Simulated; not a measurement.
Geometry optimisation, RKS PBE0/6-31G.

The input (input.yaml):

```yaml
crystal:
  periodic: [false, false, false]
  atoms:
    - { symbol: C, position_ang: [-0.97589, 1.63502, -0.40543] }
    - { symbol: Si, position_ang: [-0.44504, 0.06252, 0.25129] }
    - { symbol: Si, position_ang: [0.1093, -1.92098, 0.90802] }
    - { symbol: O, position_ang: [1.85794, -2.12924, 0.60965] }
    - { symbol: H, position_ang: [-1.17412, 2.50142, 0.23911] }
    - { symbol: H, position_ang: [-1.53313, 1.71137, -1.34952] }
    - { symbol: H, position_ang: [2.16094, -1.86011, -0.25312] }
total_charge: -1
basis:
  gaussian: { orbitals: "6-31G" }
hamiltonian:
  xc: pbe0
relax:
  f_tol: 0.02
  max_steps: 40
scf:
  lower_state_search: "off"
output:
  orbitals: {}
```

Run as:

```bash
$ dft run input.yaml --threads 1 --pin off --max-ram 2048MiB --backend cpu --events-out ev --progress --plain --runs-dir out
```

Question: Where does it end, and by what steps?

Answer: It converged. Limits of this set-up: no polarisation functions, an anion without diffuse functions. After 18 steps the energy has fallen by 0.378 eV; Si2 moved furthest, 0.78 Å.

```json
{"step": "0", "energy less start (eV)": "0.0000", "largest force component (eV/Å)": "2.363", "accepted": "yes"}
{"step": "1", "energy less start (eV)": "-0.1687", "largest force component (eV/Å)": "1.223", "accepted": "yes"}
{"step": "2", "energy less start (eV)": "-0.2633", "largest force component (eV/Å)": "0.610", "accepted": "yes"}
{"step": "3", "energy less start (eV)": "-0.2674", "largest force component (eV/Å)": "1.358", "accepted": "yes"}
{"step": "4", "energy less start (eV)": "-0.3436", "largest force component (eV/Å)": "0.440", "accepted": "yes"}
{"step": "5", "energy less start (eV)": "-0.3383", "largest force component (eV/Å)": "0.461", "accepted": "no"}
{"step": "6", "energy less start (eV)": "-0.3626", "largest force component (eV/Å)": "0.266", "accepted": "yes"}
{"step": "7", "energy less start (eV)": "-0.3684", "largest force component (eV/Å)": "0.184", "accepted": "yes"}
{"step": "8", "energy less start (eV)": "-0.3720", "largest force component (eV/Å)": "0.245", "accepted": "yes"}
{"step": "9", "energy less start (eV)": "-0.3669", "largest force component (eV/Å)": "0.410", "accepted": "no"}
{"step": "10", "energy less start (eV)": "-0.3748", "largest force component (eV/Å)": "0.277", "accepted": "yes"}
{"step": "11", "energy less start (eV)": "-0.3765", "largest force component (eV/Å)": "0.130", "accepted": "yes"}
{"step": "12", "energy less start (eV)": "-0.3772", "largest force component (eV/Å)": "0.074", "accepted": "yes"}
{"step": "13", "energy less start (eV)": "-0.3778", "largest force component (eV/Å)": "0.062", "accepted": "yes"}
{"step": "14", "energy less start (eV)": "-0.3781", "largest force component (eV/Å)": "0.058", "accepted": "yes"}
{"step": "15", "energy less start (eV)": "-0.3783", "largest force component (eV/Å)": "0.039", "accepted": "yes"}
{"step": "16", "energy less start (eV)": "-0.3784", "largest force component (eV/Å)": "0.020", "accepted": "yes"}
{"step": "17", "energy less start (eV)": "-0.3768", "largest force component (eV/Å)": "0.055", "accepted": "no"}
{"step": "18", "energy less start (eV)": "-0.3784", "largest force component (eV/Å)": "0.017", "accepted": "yes"}
```

```xyz
7
Properties=species:S:1:pos:R:3
C -1.016 1.519 -0.299
Si -0.084 0.476 0.801
Si -0.072 -1.907 0.696
O 1.625 -2.294 0.260
H -1.153 2.580 -0.079
H -1.452 1.200 -1.247
H 2.151 -1.574 -0.131
```

Whether the end is a true minimum wasn't checked by a vibrational analysis.

Run time: 27 s on 1 thread of Arm Neoverse V2 (shared host), peak memory 0.12 GiB.
